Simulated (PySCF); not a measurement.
PBE on Po⁻ (polonium, charge -1), [Xe] 4f14 5d10 6s2 6p5, 2P determinant. Calculation: PySCF 2.14, in aug-cc-pVTZ-PP with one added diffuse shell each of d, f type with ECP60MDF (6s5p5d3f, 67 functions); a scalar-relativistic core potential.

```
cycle= 1 E= -237.882437967248  delta_E= -0.0114  |g|= 0.0129  |ddm|= 0.522
cycle= 2 E= -237.882466067393  delta_E= -2.81e-05  |g|= 0.014  |ddm|= 0.0675
cycle= 3 E= -237.882604799553  delta_E= -0.000139  |g|= 0.00309  |ddm|= 0.0386
cycle= 4 E= -237.88260998288  delta_E= -5.18e-06  |g|= 0.000223  |ddm|= 0.00555
cycle= 5 E= -237.882610054946  delta_E= -7.21e-08  |g|= 8.96e-05  |ddm|= 0.00132
cycle= 6 E= -237.882610065641  delta_E= -1.07e-08  |g|= 7.76e-06  |ddm|= 0.000338
cycle= 7 E= -237.882610065701  delta_E= -6.03e-11  |g|= 4.4e-07  |ddm|= 2.89e-05
converged SCF energy = -237.882610065701  <S^2> = 0.753667  2S+1 = 2.0036636
```

Highest occupied orbital energy: 0.752 eV; ⟨L²⟩ = 2.03; populations by l: s 4.00, p 11.00, d 10.00, f 0.00.

Task: Can this result be used?

Result: With care. Self-consistency was reached. Energies and moments cover only the electrons outside the core potential. Spin-orbit coupling, absent here, splits the open shell strongly. At PBE the highest occupied level has a positive energy, so only the finite basis holds that electron; in a semilocal or global hybrid functional this comes from self-interaction and does not mean that the real anion is unbound.
